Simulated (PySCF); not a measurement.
How methods differ on the ionisation energy of Es⁶¹⁺

Es⁶¹⁺ [Kr] 4d2 [4d3/2^2, M_J = 2] → Es⁶²⁺ [Kr] 4d1 [4d3/2^1, M_J = 3/2], as a difference of total energies. Computed with PySCF 2.14 in an even-tempered Gaussian basis (16 s from 11 bohr⁻², ratio 2.8; 14 p from 14 bohr⁻², ratio 2.8; 9 d from 14 bohr⁻², ratio 2.8; 3 f from 52 bohr⁻², ratio 3), with the two-component X2C-1e Hamiltonian. Correlated levels: [Ar] 3d10 frozen; the 90 highest virtual spinors dropped. "Screened" scales the spin-orbit matrix elements by Boettger's factors to mimic the two-electron term; Breit and QED terms are absent.

```csv
method,ionisation energy (eV)
GHF (spin-free),3988.1
GMP2 (spin-free),3987.8
GHF (screened spin-orbit),4037.1
GMP2 (screened spin-orbit),4037.1
```

Breit and QED terms and the two-electron picture change are absent.

The spin-free rows relax to the high-spin LS determinant and lack the spin-orbit shift.

The labels give the starting determinants; with spin-orbit coupling the two ends relaxed to ⟨J²⟩ = 6.00, ⟨L²⟩ = 10.26, ⟨S²⟩ = 1.77 and ⟨J²⟩ = 3.75, ⟨L²⟩ = 6.31, ⟨S²⟩ = 1.06.

For comparison: 4038 ± 12 eV (theoretical estimate listed by NIST; NIST Atomic Spectra Database, ionization energies).
